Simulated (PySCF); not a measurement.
## Shapes and spin states of CrH₂

All numbers come from r2SCAN/[Cr def2-TZVP, H def2-TZVP], no relativity, density fitting, PySCF.

Relaxations began from a few typed shapes and spin states; open shells are unrestricted. The search is not exhaustive: other isomers or separated fragments can lie lower, and high-lying points may rest on an excited occupation.

Question: Which is the lowest minimum found?
A. quintet C2v: Cr–H 1.642 Å (×2); H–Cr–H 110.9°
B. quintet D∞h: Cr–H 1.718 Å (×2); H–Cr–H 180.0°
C. broken-symmetry Ms = 1 (⟨S²⟩ 3.01) C2v: Cr–H 1.615 Å (×2); H–Cr–H 109.0°
D. broken-symmetry Ms = 0 (⟨S²⟩ 2.00) C2v: Cr–H 1.611 Å (×2); H–Cr–H 109.8°
E. singlet (closed shell, unstable to spin polarisation) C2v: Cr–H 1.596 Å (×2); H–Cr–H 103.3°
F. singlet (closed shell, unstable to spin polarisation) D∞h: Cr–H 1.694 Å (×2); H–Cr–H 180.0°
G. broken-symmetry Ms = 1 (⟨S²⟩ 3.01) D∞h: Cr–H 1.711 Å (×2); H–Cr–H 180.0°

Answer: A. The others lie at 61.9 (quintet D∞h), 123.1 (broken-symmetry Ms = 1 C2v), 164.4 (broken-symmetry Ms = 0 C2v), 193.3 (broken-symmetry Ms = 1 D∞h), 357.0 (singlet C2v), 434.7 (singlet D∞h, a saddle point) kJ/mol above it.

Formally Cr is in oxidation state +2, d4, with 4 unpaired electrons (the high-spin count). The Mulliken spin on Cr is 4.55. The polar-tensor charge on Cr, 0.72, is far below the formal one.

For the lowest minimum: other spin states or occupations of the open shell can lie lower.

The electron or spin density has lower symmetry than the nuclear frame for the broken-symmetry Ms = 1 (⟨S²⟩ 3.01) D∞h at 193.3 kJ/mol, singlet (closed shell, unstable to spin polarisation) D∞h at 434.7 kJ/mol.

Cost: 7 timed runs behind this (inputs of 3 atoms) took 14 to 36 s of wall time each (median 18 s), on 2 threads of Arm Neoverse V1 or Arm Neoverse V2. The hosts were shared, so the times are rough.
